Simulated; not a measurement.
All-electron atom: the bohrium ion Bh14+ in [Rn] 5f7. All-electron calculation, scalar-relativistic Kohn-Sham, PBE, spin-unpolarised, spherical densities, finite nucleus; Fermi nuclear charge, rms radius 5.97 fm (estimated from 0.836 A^(1/3) + 0.57 fm). Program: a radial shooting solver on a logarithmic mesh with Libxc functionals.

Normalised radial functions P(r) = r R(r), r in bohr:

| r | 6p |
|---|---|
| 0.001319 | 0.0089 |
| 0.001773 | 0.0140 |
| 0.002384 | 0.0218 |
| 0.003205 | 0.0337 |
| 0.004274 | 0.0510 |
| 0.005747 | 0.0767 |
| 0.007726 | 0.1122 |
| 0.01039 | 0.1579 |
| 0.01397 | 0.2093 |
| 0.01878 | 0.2533 |
| 0.02525 | 0.2632 |
| 0.03367 | 0.2047 |
| 0.04527 | 0.0474 |
| 0.06086 | -0.1810 |
| 0.08183 | -0.3502 |
| 0.11 | -0.2652 |
| 0.1479 | 0.1218 |
| 0.1989 | 0.4759 |
| 0.2652 | 0.3009 |
| 0.3566 | -0.3708 |
| 0.4794 | -0.6884 |
| 0.6446 | -0.0358 |
| 0.8667 | 0.9270 |
| 1.165 | 1.1520 |
| 1.567 | 0.6452 |
| 2.089 | 0.1803 |
| 2.809 | 0.0200 |
| 3.777 | 0.0007 |
| 5.078 | 0.0000 |

6p: eigenvalue -273.25 eV, 4 radial nodes at r = 0.0484, 0.137, 0.306, 0.651 bohr, <r> = 1.11 bohr, 90 % of the charge inside 1.54 bohr.

The calculation behind this took 0.2 s of wall time on one thread (processor not recorded).
